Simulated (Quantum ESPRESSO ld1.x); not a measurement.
The neptunium ion Np83+, 10 electrons, occupied as [Ne]. Calculated with ld1.x of Quantum ESPRESSO 7.5: Dirac Kohn-Sham, LDA (Slater exchange, Perdew-Zunger correlation), spin-unpolarised, spherical densities, point nucleus.

Unscreened Slater integrals over Kohn-Sham orbitals (cm^-1). Large and small components are both included.

| integral | value |
|---|---|
| F0(2p3/2,2p3/2) | 3685700 |
| F2(2p3/2,2p3/2) | 1751900 |
| F0(2p3/2,2p1/2) | 4037500 |
| G2(2p3/2,2p1/2) | 1653800 |
| F0(2p3/2,2s1/2) | 3632500 |
| G1(2p3/2,2s1/2) | 2059800 |
| F0(2p3/2,1s1/2) | 5030800 |
| G1(2p3/2,1s1/2) | 801690 |
| F0(2p1/2,2p1/2) | 4558300 |
| F0(2p1/2,2s1/2) | 3983400 |
| G1(2p1/2,2s1/2) | 1952600 |
| F0(2p1/2,1s1/2) | 6430000 |
| G1(2p1/2,1s1/2) | 1006900 |
| F0(2s1/2,2s1/2) | 3646300 |
| F0(2s1/2,1s1/2) | 5379900 |
| G0(2s1/2,1s1/2) | 725330 |
| F0(1s1/2,1s1/2) | 1.5740e+07 |

Timing: the run behind this took 0.59 s of wall time on one thread (processor not recorded).
